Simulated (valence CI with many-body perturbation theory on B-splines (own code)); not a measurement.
# Rn LXXII: key properties

Level of theory: valence CI with perturbative core correlation (CI+MBPT): five valence electrons over a frozen Dirac-Fock core [Ne], radial functions for each j: 11 s, 11 p, 10 d, 8 f, 5 g, 2 h, with the one-electron correlation potential Σ1, the two-electron term Σ2, the three-electron term Σ3, Breit, model QED; selected CI, second order for the rest, scaled by the run's own slope (own B-spline code, finite nucleus).

The last digits are not significant, and no measured levels were compared; by estimate large intervals hold to a few tenths of a per cent, small ones and those within an open d or f shell to about a per cent. Among the levels kept, up to 3200 cm⁻¹ of a level comes from second order outside the variational space, and about a tenth of that is noise between levels of different J, which matters for small intervals.

Levels are named by their leading jj configuration (3d3/2^4 stands for four electrons in 3d with j = 3/2), which in mixed levels can hold well under half, so a name can repeat and another be missing.

Rates and lifetimes use the calculated energies. Strong lines usually hold to 10 to 20 %, long lifetimes can be off by a factor of two.

Question: What is the ground level?

Answer: (3s^2 3p1/2^2 3p3/2) J=3/2, composition 49 % 3s2 3p3 2P° + 27 % 3s2 3p3 2D° + 24 % 3s2 3p3 4S°, g = 1.327.

Question: Where does the other parity begin?

Answer: At (3s^2 3p1/2^2 3d3/2) J=3/2, 20.50 Ry.

Question: How well does LS coupling describe the low levels?

Answer: Among the lowest 20 levels the leading LS term, summed over configurations, holds 54 % on average. For single configurations the figures are 52 % in LS and 93 % in jj coupling. Terms mix most in the J = 3/2 level at 73.68 Ry, where the leading one holds 29 %.

Question: Among levels below 170.97 Ry, which E1 lines absorb most strongly from the ground level?

Answer: to (3s^2 3p1/2 3p3/2 3d3/2) J=3/2 at 1.163 nm, f = 0.462; to (3s^2 3p1/2 3p3/2 3d3/2) J=5/2 at 1.182 nm, f = 0.341; to (3s^2 3p1/2 3p3/2 3d3/2) J=1/2 at 1.166 nm, f = 0.157.

Question: Name the longest-lived excited levels whose lifetime is computed, and their main decay.

Answer: (3s^2 3p1/2 3p3/2 3d5/2) J=9/2 at 86.38 Ry lives 10.6 ns, mostly by E2 to (3s^2 3p1/2^2 3d5/2) J=5/2; (3s^2 3p1/2 3p3/2^2) J=1/2 at 55.44 Ry lives 488 ps, mostly by M1 to (3s^2 3p1/2^2 3p3/2) J=3/2; (3s^2 3p1/2 3p3/2^2) J=5/2 at 54.05 Ry lives 479 ps, mostly by E1 to (3s^2 3p1/2^2 3d3/2) J=3/2.

Timing: the run behind this took 2.7 min (wall time) on one thread of Arm Neoverse V2. The host was shared, so the time is rough.
